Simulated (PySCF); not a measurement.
# Spin-rotation constants: `CC(C)[C@H](F)CC(=O)Cl`, C6H10ClFO

Cartesian coordinates in Å; atom numbers follow the order of the lines, from 1:
```xyz
19

C    -0.7261    0.2576    1.3344
C    -0.8355   -0.4622   -0.0059
C    -2.1362   -0.0806   -0.7133
C     0.3514   -0.1283   -0.9153
F     0.2308   -0.8650   -2.0812
C     1.7247   -0.4707   -0.3218
C     2.2801    0.5177    0.6487
O     2.7758    0.2959    1.7012
Cl    2.2218    2.1851    0.0525
H    -1.6267    0.0809    1.9169
H    -0.6236    1.3303    1.1853
H     0.1217   -0.0967    1.9140
H    -0.8319   -1.5450    0.1605
H    -2.9920   -0.3957   -0.1226
H    -2.1892    0.9972   -0.8516
H    -2.1937   -0.5589   -1.6873
H     0.3195    0.9234   -1.2243
H     2.4258   -0.5265   -1.1612
H     1.6936   -1.4491    0.1636
```

Theory: GIAO PBE0/pcSseg-1 magnetisability, rotational g tensor and spin-rotation constants, non-relativistic, gas phase (PySCF 2.14.0). Geometry: GFN2-xTB.

Question: Give the nuclear spin-rotation constants along the inertial axes (H = +C I·J) beside the isotropic shieldings.

Answer: Rotational constants 1.9439, 0.8412, 0.7806 GHz. A star marks the isotopologue with that one atom substituted, in its own axes.
```tsv
atom	isotope	Caa (kHz)	Cbb (kHz)	Ccc (kHz)	mean (kHz)	σ (ppm)
F5	19F	1.005	0.372	0.503	0.626	378.6
Cl9	35Cl	0.978	0.401	0.160	0.513	481.3
H10	1H	-0.132	-0.016	-0.094	-0.080	30.8
H11	1H	-0.179	-0.094	-0.006	-0.093	31.0
H12	1H	-0.098	-0.085	-0.041	-0.075	30.7
H13	1H	-0.173	-0.094	0.006	-0.087	30.0
H14	1H	-0.119	-0.024	-0.088	-0.077	30.7
H15	1H	-0.186	-0.102	0.006	-0.094	31.0
H16	1H	-0.119	-0.013	-0.086	-0.073	29.9
H17	1H	-0.164	-0.096	0.049	-0.070	26.7
H18	1H	-0.194	0.038	-0.096	-0.084	28.3
H19	1H	-0.197	-0.096	0.026	-0.089	28.8
C1	13C*	0.264	0.117	0.117	0.166	168.6
C2	13C*	0.347	0.144	0.137	0.209	146.7
C3	13C*	0.274	0.135	0.109	0.173	165.0
C4	13C*	0.521	0.201	0.226	0.316	86.5
C6	13C*	0.357	0.176	0.156	0.229	132.0
C7	13C*	0.704	0.250	0.392	0.449	5.3
O8	17O*	-1.087	-0.333	-0.533	-0.651	-271.7
```
For the geometry as given, no vibrational averaging.

Timing: the PySCF run behind this (19 atoms in its input) took 74 s (wall time) on one thread of Arm Neoverse N1, with a peak memory of 1 GiB. The host was shared, so the time is rough.
